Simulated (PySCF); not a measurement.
CH4F3InO, neutral, multiplicity 1. Atoms are numbered in the order given.

```xyz
10

In     0.1593    -0.0424     0.4522
F      0.3080     1.9278     0.3766
F      1.6985    -1.1389     0.9317
F     -1.6632    -0.7609     0.5719
C     -1.1385    -0.1621    -2.5029
O      0.0202     0.3025    -1.7844
H     -2.0620     0.0488    -1.9441
H     -1.0290    -1.2480    -2.6133
H     -1.1645     0.3023    -3.4992
H      0.0295     1.2764    -1.7291
```
Charge 0, spin multiplicity 1.

Geometry optimised at B3LYP-D3(BJ)/def2-SVP. The structure was generated by enumeration; whether it is a known compound was not checked. The def2 effective core potentials stand for the cores of In; spin–orbit coupling is left out.

All values below come from PySCF with IEF-PCM-B3LYP/def2-SVP.

The values are the electrostatic part of the solvation free energy, E(continuum) − E(gas) at the gas-phase geometry, in a cavity of scaled van der Waals radii (PySCF's table); cavitation and dispersion terms are not included. A continuum can't describe solvent molecules that bind to the metal. In vacuum the orbital gap is 7.09 eV. The dipole moment in vacuum is 4.23 D.

Computed values in water (ε = 78.36), diethylether (ε = 4.24), N,N-dimethylformamide (ε = 37.22):
| solvent | ε | ΔG(elec) (kcal/mol) | dipole (D) | gap (eV) |
|---|---|---|---|---|
| water | 78.36 | -13.6 | 4.75 | 6.68 |
| diethylether | 4.24 | -9.5 | 4.61 | 6.80 |
| N,N-dimethylformamide | 37.22 | -13.3 | 4.74 | 6.69 |
